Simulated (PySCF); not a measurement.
PySCF job for HO4S, SMILES [O]S(=O)(=O)O (connectivity only; charge and spin as stated), charge -1, multiplicity 1, ωB97X/def2-SVPD. Coordinates come from a r2SCAN-D4/def2-SVPD optimisation. The spin state was assumed, not searched. The isomer is the one that the SMILES or the coordinates give; other isomers of the formula were not compared. One conformer was computed; it need not be the lowest.

```python
import numpy as np
from pyscf import gto, scf, dft, lo
from pyscf.data import radii
from pyscf.prop.polarizability import rks as pol

mol = gto.M(
    atom='''
    O     0.82892813   -0.27566339   -1.24688433
    S     0.02686031   -0.15588299    0.00000000
    O     0.82892807   -0.27566345    1.24688436
    O    -1.27026027   -0.86358852   -0.00000005
    O    -0.48473628    1.47984949    0.00000002
    H     0.34735786    1.97465495    0.00000005
    ''',
    basis='def2-SVPD',
    charge=-1,
    spin=0,
    symmetry=True,
    max_memory=1600,
    verbose=4,
)
mf = dft.RKS(mol, xc='wb97x').density_fit(auxbasis='def2-universal-jkfit')
mf.grids.level = 3
mf.conv_tol = 1e-10
mf.max_cycle = 100
mf.kernel()
mf.analyze()

# [left out here: the lines that compute and print the populations, bond orders and multipoles]
```

Program output:

```
PySCF version 2.14.0

[INPUT] verbose = 4
[INPUT] num. atoms = 6
[INPUT] num. electrons = 50
[INPUT] charge = -1
[INPUT] spin (= nelec alpha-beta = 2S) = 0
[INPUT] symmetry True subgroup None
[INPUT] Mole.unit = angstrom
[INPUT] Symbol           X                Y                Z      unit          X                Y                Z       unit  Magmom
[INPUT]  1 O      0.828928130000  -0.275663390000  -1.246884330000 AA    1.566447142648  -0.520928309669  -2.356269892712 Bohr   0.0
[INPUT]  2 S      0.026860310000  -0.155882990000   0.000000000000 AA    0.050758629521  -0.294576158578   0.000000000000 Bohr   0.0
[INPUT]  3 O      0.828928070000  -0.275663450000   1.246884360000 AA    1.566447029264  -0.520928423053   2.356269949404 Bohr   0.0
[INPUT]  4 O     -1.270260270000  -0.863588520000  -0.000000050000 AA   -2.400444017216  -1.631945787118  -0.000000094486 Bohr   0.0
[INPUT]  5 O     -0.484736280000   1.479849490000   0.000000020000 AA   -0.916018811840   2.796510241677   0.000000037795 Bohr   0.0
[INPUT]  6 H      0.347357860000   1.974654950000   0.000000050000 AA    0.656411222615   3.731557046017   0.000000094486 Bohr   0.0

nuclear repulsion = 270.381249559038
point group symmetry = Cs
symmetry origin: [7.71316725e-10 5.78487601e-09 1.92829189e-09]
symmetry axis x: [1.00000000e+00 3.32975732e-09 4.65435838e-08]
symmetry axis y: [-3.32975750e-09  1.00000000e+00  3.95703559e-09]
symmetry axis z: [-4.65435838e-08 -3.95703524e-09  1.00000000e+00]
num. orbitals of irrep A' = 80
num. orbitals of irrep A" = 47
number of shells = 51
number of NR pGTOs = 187
number of NR cGTOs = 127
basis = def2-SVPD
ecp = {}


[settings echo left out]
init E= -700.240686588303
HOMO (A") = -0.421259600217031  LUMO (A') = 0.00490285407608271  gap/eV = 11.59647
cycle= 1 E= -698.98242627389  delta_E= 1.26  |g|= 1.32  |ddm|=  3.1
HOMO (A") = -0.0682450910982064  LUMO (A') = 0.206585520325946  gap/eV = 7.47852
cycle= 2 E= -698.903830759468  delta_E= 0.0786  |g|= 1.54  |ddm|= 2.32
[...]
MO #30 (A' #21), energy= 0.298078824422486 occ= 0
MO #31 (A' #22), energy= 0.319916189655793 occ= 0
MO #32 (A" #10), energy= 0.332510351667326 occ= 0
MO #33 (A' #23), energy= 0.33463939348679 occ= 0
MO #34 (A" #11), energy= 0.339889299771877 occ= 0
MO #35 (A' #24), energy= 0.350063606769455 occ= 0
MO #36 (A' #25), energy= 0.376491424987606 occ= 0
MO #37 (A' #26), energy= 0.38008164951897 occ= 0
MO #38 (A' #27), energy= 0.398962317520692 occ= 0
MO #39 (A" #12), energy= 0.41983178367293 occ= 0
MO #40 (A' #28), energy= 0.422902103728439 occ= 0
MO #41 (A" #13), energy= 0.436965970582902 occ= 0
MO #42 (A' #29), energy= 0.442345657462964 occ= 0
MO #43 (A" #14), energy= 0.449677677215715 occ= 0
MO #44 (A" #15), energy= 0.454801784311987 occ= 0
MO #45 (A' #30), energy= 0.463427614422475 occ= 0
MO #46 (A' #31), energy= 0.480623264292665 occ= 0
MO #47 (A" #16), energy= 0.495928866881814 occ= 0
MO #48 (A' #32), energy= 0.517408311530658 occ= 0
MO #49 (A' #33), energy= 0.543605449271234 occ= 0
MO #50 (A' #34), energy= 0.560438790849874 occ= 0
MO #51 (A' #35), energy= 0.576174451151492 occ= 0
MO #52 (A" #17), energy= 0.581925238443608 occ= 0
MO #53 (A' #36), energy= 0.585264567575812 occ= 0
MO #54 (A" #18), energy= 0.62894876225349 occ= 0
MO #55 (A' #37), energy= 0.641708133284836 occ= 0
MO #56 (A' #38), energy= 0.679192947685115 occ= 0
MO #57 (A' #39), energy= 0.696203793378419 occ= 0
MO #58 (A" #19), energy= 0.699812980458294 occ= 0
MO #59 (A" #20), energy= 0.748781434004577 occ= 0
MO #60 (A' #40), energy= 0.763296626043338 occ= 0
MO #61 (A' #41), energy= 0.781894010275394 occ= 0
MO #62 (A' #42), energy= 0.793691934638395 occ= 0
MO #63 (A" #21), energy= 0.812329017650323 occ= 0
MO #64 (A' #43), energy= 0.832142270242173 occ= 0
MO #65 (A" #22), energy= 0.844118939053438 occ= 0
MO #66 (A' #44), energy= 0.884270632330197 occ= 0
MO #67 (A" #23), energy= 0.886337898534528 occ= 0
MO #68 (A' #45), energy= 0.913619444802344 occ= 0
MO #69 (A' #46), energy= 0.919978576218933 occ= 0
MO #70 (A' #47), energy= 0.923231878223211 occ= 0
MO #71 (A" #24), energy= 0.923945447501817 occ= 0
MO #72 (A" #25), energy= 0.930756496906599 occ= 0
MO #73 (A" #26), energy= 0.970008533354714 occ= 0
MO #74 (A' #48), energy= 0.973365523797848 occ= 0
MO #75 (A" #27), energy= 0.974733928584876 occ= 0
MO #76 (A" #28), energy= 0.994149013517553 occ= 0
MO #77 (A' #49), energy= 1.01207999861878 occ= 0
MO #78 (A' #50), energy= 1.06703847057649 occ= 0
MO #79 (A' #51), energy= 1.19271398029829 occ= 0
MO #80 (A" #29), energy= 1.22326183946091 occ= 0
MO #81 (A' #52), energy= 1.24368105658611 occ= 0
MO #82 (A' #53), energy= 1.27170399280241 occ= 0
MO #83 (A' #54), energy= 1.34351393679267 occ= 0
MO #84 (A" #30), energy= 1.35550538709667 occ= 0
MO #85 (A' #55), energy= 1.37127975079469 occ= 0
MO #86 (A' #56), energy= 1.46214584224446 occ= 0
MO #87 (A" #31), energy= 1.46992378535111 occ= 0
MO #88 (A' #57), energy= 1.48382998448592 occ= 0
MO #89 (A" #32), energy= 1.62207823530483 occ= 0
MO #90 (A" #33), energy= 1.65653774956278 occ= 0
MO #91 (A' #58), energy= 1.66098998934256 occ= 0
MO #92 (A' #59), energy= 1.73163046580466 occ= 0
MO #93 (A" #34), energy= 1.77904654730155 occ= 0
MO #94 (A' #60), energy= 1.79123965807373 occ= 0
MO #95 (A' #61), energy= 1.85804331260701 occ= 0
MO #96 (A" #35), energy= 1.86336355910127 occ= 0
MO #97 (A' #62), energy= 1.87531001093169 occ= 0
MO #98 (A' #63), energy= 1.90162235058827 occ= 0
MO #99 (A" #36), energy= 1.93021889293387 occ= 0
MO #100 (A' #64), energy= 1.97786586841653 occ= 0
MO #101 (A' #65), energy= 2.06635532884532 occ= 0
MO #102 (A" #37), energy= 2.08532308322562 occ= 0
MO #103 (A" #38), energy= 2.14491783071572 occ= 0
MO #104 (A' #66), energy= 2.15711537152233 occ= 0
MO #105 (A' #67), energy= 2.23743401099122 occ= 0
MO #106 (A' #68), energy= 2.38450645621335 occ= 0
MO #107 (A' #69), energy= 2.56726564748867 occ= 0
MO #108 (A" #39), energy= 3.08619503761372 occ= 0
MO #109 (A" #40), energy= 3.08956230893346 occ= 0
MO #110 (A' #70), energy= 3.13790403335429 occ= 0
MO #111 (A" #41), energy= 3.13830822915031 occ= 0
MO #112 (A" #42), energy= 3.13913633817227 occ= 0
MO #113 (A' #71), energy= 3.14324845458166 occ= 0
MO #114 (A" #43), energy= 3.15090025203886 occ= 0
MO #115 (A' #72), energy= 3.15391091826692 occ= 0
MO #116 (A' #73), energy= 3.17033686095849 occ= 0
MO #117 (A' #74), energy= 3.18742543246818 occ= 0
MO #118 (A" #44), energy= 3.2340883154416 occ= 0
MO #119 (A' #75), energy= 3.2632661781876 occ= 0
MO #120 (A" #45), energy= 3.29111072456159 occ= 0
MO #121 (A' #76), energy= 3.31611699935 occ= 0
MO #122 (A" #46), energy= 3.34001355344996 occ= 0
MO #123 (A' #77), energy= 3.38874504217182 occ= 0
MO #124 (A' #78), energy= 3.60521479874439 occ= 0
MO #125 (A" #47), energy= 3.78668263354692 occ= 0
MO #126 (A' #79), energy= 3.7937531995216 occ= 0
MO #127 (A' #80), energy= 4.14567354348283 occ= 0
 ** Mulliken pop on meta-lowdin orthogonal AOs  **
 ** Mulliken pop  **
pop of  0 O 1s            1.99995
pop of  0 O 2s            1.79566
pop of  0 O 3s            0.01217
pop of  0 O 4s            0.00279
pop of  0 O 2px           1.70605
pop of  0 O 2py           1.77468
pop of  0 O 2pz           1.55051
pop of  0 O 3px           0.00813
pop of  0 O 3py           0.00952
pop of  0 O 3pz           0.00471
pop of  0 O 4px           0.00123
pop of  0 O 4py           0.00126
pop of  0 O 4pz           0.00133
pop of  0 O 3dxy          0.00167
pop of  0 O 3dyz          0.00420
pop of  0 O 3dz^2         0.00592
pop of  0 O 3dxz          0.00723
pop of  0 O 3dx2-y2       0.00199
pop of  0 O 4dxy          0.00109
pop of  0 O 4dyz          0.00076
pop of  0 O 4dz^2         0.00152
pop of  0 O 4dxz          0.00145
pop of  0 O 4dx2-y2       0.00105
pop of  1 S 1s            1.99999
pop of  1 S 2s            1.99978
pop of  1 S 3s            1.05559
pop of  1 S 4s            0.01654
pop of  1 S 5s            0.00137
pop of  1 S 2px           1.99989
pop of  1 S 2py           1.99989
pop of  1 S 2pz           1.99989
pop of  1 S 3px           0.83544
pop of  1 S 3py           0.88851
pop of  1 S 3pz           0.83808
pop of  1 S 4px           0.01809
pop of  1 S 4py           0.01002
pop of  1 S 4pz           0.01830
pop of  1 S 5px           0.00742
pop of  1 S 5py           0.00321
pop of  1 S 5pz           0.00747
pop of  1 S 3dxy          0.03545
pop of  1 S 3dyz          0.04067
pop of  1 S 3dz^2         0.04378
pop of  1 S 3dxz          0.04355
pop of  1 S 3dx2-y2       0.04234
pop of  1 S 4dxy          0.00324
pop of  1 S 4dyz          0.00137
pop of  1 S 4dz^2         0.00417
pop of  1 S 4dxz          0.00445
pop of  1 S 4dx2-y2       0.00449
pop of  2 O 1s            1.99995
pop of  2 O 2s            1.79566
pop of  2 O 3s            0.01217
pop of  2 O 4s            0.00279
pop of  2 O 2px           1.70605
pop of  2 O 2py           1.77468
pop of  2 O 2pz           1.55051
pop of  2 O 3px           0.00813
pop of  2 O 3py           0.00952
pop of  2 O 3pz           0.00471
pop of  2 O 4px           0.00123
pop of  2 O 4py           0.00126
pop of  2 O 4pz           0.00133
pop of  2 O 3dxy          0.00167
pop of  2 O 3dyz          0.00420
pop of  2 O 3dz^2         0.00592
pop of  2 O 3dxz          0.00723
pop of  2 O 3dx2-y2       0.00199
pop of  2 O 4dxy          0.00109
pop of  2 O 4dyz          0.00076
pop of  2 O 4dz^2         0.00152
pop of  2 O 4dxz          0.00145
pop of  2 O 4dx2-y2       0.00105
pop of  3 O 1s            1.99995
pop of  3 O 2s            1.78948
pop of  3 O 3s            0.01195
pop of  3 O 4s            0.00251
pop of  3 O 2px           1.51425
pop of  3 O 2py           1.69117
pop of  3 O 2pz           1.81420
pop of  3 O 3px           0.00427
pop of  3 O 3py           0.00741
pop of  3 O 3pz           0.01013
pop of  3 O 4px           0.00140
pop of  3 O 4py           0.00118
pop of  3 O 4pz           0.00136
pop of  3 O 3dxy          0.00750
pop of  3 O 3dyz          0.00166
pop of  3 O 3dz^2         0.00311
pop of  3 O 3dxz          0.00383
pop of  3 O 3dx2-y2       0.00554
pop of  3 O 4dxy          0.00136
pop of  3 O 4dyz          0.00073
pop of  3 O 4dz^2         0.00087
pop of  3 O 4dxz          0.00151
pop of  3 O 4dx2-y2       0.00108
pop of  4 O 1s            1.99995
pop of  4 O 2s            1.71106
pop of  4 O 3s            0.00758
pop of  4 O 4s            0.00282
pop of  4 O 2px           1.60891
pop of  4 O 2py           1.40697
pop of  4 O 2pz           1.94289
pop of  4 O 3px           0.00538
pop of  4 O 3py           0.00575
pop of  4 O 3pz           0.00834
pop of  4 O 4px           0.00147
pop of  4 O 4py           0.00161
pop of  4 O 4pz           0.00133
pop of  4 O 3dxy          0.00420
pop of  4 O 3dyz          0.00105
pop of  4 O 3dz^2         0.00319
pop of  4 O 3dxz          0.00252
pop of  4 O 3dx2-y2       0.00359
pop of  4 O 4dxy          0.00306
pop of  4 O 4dyz          0.00192
pop of  4 O 4dz^2         0.00144
pop of  4 O 4dxz          0.00141
pop of  4 O 4dx2-y2       0.00087
pop of  5 H 1s            0.65525
pop of  5 H 2s            0.01525
pop of  5 H 2px           0.00232
pop of  5 H 2py           0.00245
pop of  5 H 2pz           0.00450
pop of  5 H 3px           0.00135
pop of  5 H 3py           0.00124
pop of  5 H 3pz           0.00116
 [note: PySCF takes these on meta-Lowdin orbitals]
 ** Mulliken atomic charges  **
charge of    0O =     -0.89486
charge of    1S =      2.07699
charge of    2O =     -0.89486
charge of    3O =     -0.87646
charge of    4O =     -0.72731
charge of    5H =      0.31649

WARN: System has nonzero charge -1; the dipole moment is origin-dependent.
Location of origin: [0. 0. 0.]

Dipole moment(X, Y, Z, Debye):  0.68223,  2.35819,  0.00000
Mulliken charges [-0.7691  1.6903 -0.7691 -0.7867 -0.5771  0.2117] spin [0. 0. 0. 0. 0. 0.]
lowdin charges [-0.5722  1.0246 -0.5722 -0.5537 -0.261  -0.0654] spin [0. 0. 0. 0. 0. 0.]
meta_lowdin charges [-0.8949  2.077  -0.8949 -0.8765 -0.7273  0.3165] spin [0. 0. 0. 0. 0. 0.]
IAO charges [-0.9545  2.277  -0.9545 -0.9406 -0.7757  0.3483] spin [0. 0. 0. 0. 0. 0.]
bond order O1-S2: Mayer 1.375, Wiberg (Lowdin) 2.074
bond order O1-O3: Mayer 0.039, Wiberg (Lowdin) 0.375
bond order S2-O3: Mayer 1.375, Wiberg (Lowdin) 2.074
bond order O1-O4: Mayer 0.064, Wiberg (Lowdin) 0.360
bond order S2-O4: Mayer 1.435, Wiberg (Lowdin) 2.114
bond order O3-O4: Mayer 0.064, Wiberg (Lowdin) 0.360
bond order O1-O5: Mayer 0.022, Wiberg (Lowdin) 0.313
bond order S2-O5: Mayer 0.706, Wiberg (Lowdin) 1.159
bond order O3-O5: Mayer 0.022, Wiberg (Lowdin) 0.313
bond order O4-O5: Mayer 0.002, Wiberg (Lowdin) 0.323
bond order S2-H6: Mayer 0.010, Wiberg (Lowdin) 0.144
bond order O5-H6: Mayer 0.942, Wiberg (Lowdin) 1.365
dipole / D [0.6822 2.3582 0.    ] traceless quadrupole (Buckingham) / D A [[-3.271   2.4825  0.    ]
 [ 2.4825  7.3438  0.    ]
 [ 0.      0.     -4.0729]]
ESP charges [-0.6542  1.1556 -0.6542 -0.5871 -0.6424  0.3824]
Isotropic polarizability 43.0126089616
Polarizability anisotropy 0.785701265088
 [note: PySCF forms this from the diagonal elements only; in this frame the tensor also has xy = 0.819 bohr^3, so the full, rotation-invariant anisotropy is larger]
```

Self-consistency was reached.
